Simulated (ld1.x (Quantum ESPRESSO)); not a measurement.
## Tl (Z = 81): excitation energies, all-electron against TM semilocal

Tl, norm-conserving Troullier–Martins (semilocal form), made with ld1.x (Quantum ESPRESSO) 7.5 (PBE, scalar-relativistic). Core [Kr] 4d10 4f14, reference 5s2 5p6 5d10 6s2 6p1. Waves: 5p (bound): rc 1.10 bohr; 5d (bound): rc 1.60 bohr; 5s (bound): rc 0.90 bohr. Local part: the s channel. Core correction: Bessel-smoothed model core, default radius (core density twice the valence density).

Occupied shells without a wave of their own: 6p, 6s. They enter only through the test configuration that unscreens the potential, and ld1.x also counts them in the model core charge.

Energies are relative to the spin-unpolarised reference configuration 5s2 5p6 5d10 6s2 6p1; without spin polarisation the order of configurations can differ from experiment.

ld1.x takes every shell without a wave as core, so the model core holds the 6p, 6s electrons as well and exchange and correlation see them twice. This cancels in the reference configuration, but the file is broken for other ones, and its errors say nothing about a proper core correction.

```csv
valence configuration,charge,ΔE all-electron (eV),error AE − PS (meV)
5s2 5p6 5d10 6s2 6p0,+1,5.167,-174
5s2 5p6 5d10 6s1 6p0,+2,25.947,-746
5s2 5p6 5d10 6s0 6p0,+3,56.087,-1602
5s2 5p6 5d9 6s0 6p0,+4,107.876,-2152
5s2 5p6 5d10 6s0 6p3,0,15.210,-420
5s2 5p5 5d10 6s2 6p1,+1,82.976,-119
5s2 5p6 5d10 6s1 6p1,+1,13.444,-313
```

Levels in the configuration 5s2 5p5 5d10 6s2 6p1:

| level | all-electron (eV) | pseudo (eV) |
| --- | --- | --- |
| 5s | -145.890 | -145.944 |
| 5p | -90.419 | -90.458 |
| 5d | -28.303 | -28.339 |
| 6s | -18.935 | -19.293 |
| 6p | -9.807 | -10.002 |

Timing: the run behind this took 2.1 s of wall time on one thread (processor not recorded).
